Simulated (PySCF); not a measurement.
The aim was a calculation of CH₆OSeSi (SMILES CO[Se][SiH3]), singlet, geometry from GFN2-xTB with PySCF with PBE0/6-31G, IEF-PCM(water).

Input for PySCF:
```python
from pyscf import gto, scf, dft, solvent

mol = gto.Mole()
mol.atom = '''
    Se    0.154995   -0.061964    0.765438
    O     1.220244    0.637938   -0.568352
    C     1.810561   -0.265871   -1.463236
    H     1.064339   -0.834585   -2.028129
    H     2.388379    0.348061   -2.156512
    H     2.485280   -0.963946   -0.959162
    Si   -1.804370    0.003946   -0.405954
    H    -1.688193   -0.838017   -1.597975
    H    -2.101359    1.377956   -0.796224
    H    -2.782423   -0.546224    0.522707
'''
mol.basis = '6-31g'
mol.charge = 0
mol.spin = 0
mol.verbose = 3
mol.build()

mf = dft.RKS(mol)
mf.xc = 'pbe0'
mf.PCM()
mf.kernel()
```

It wrote (shortened):

```
converged SCF energy = -2806.95102241105
```

Question: What went wrong, and how is it mended?

Answer: mf.PCM() returns a new object, which wasn't kept. The run ends without an error, but with the wrong result: -2806.95102 Eh against -2806.95777 Eh for the correct input (4.23 kcal/mol). Mend: mf = mf.PCM().
```diff
 mf.xc = 'pbe0'
-mf.PCM()
+mf = mf.PCM()
+mf.with_solvent.method = 'IEF-PCM'
+mf.with_solvent.eps = 78.3553
 mf.kernel()
```
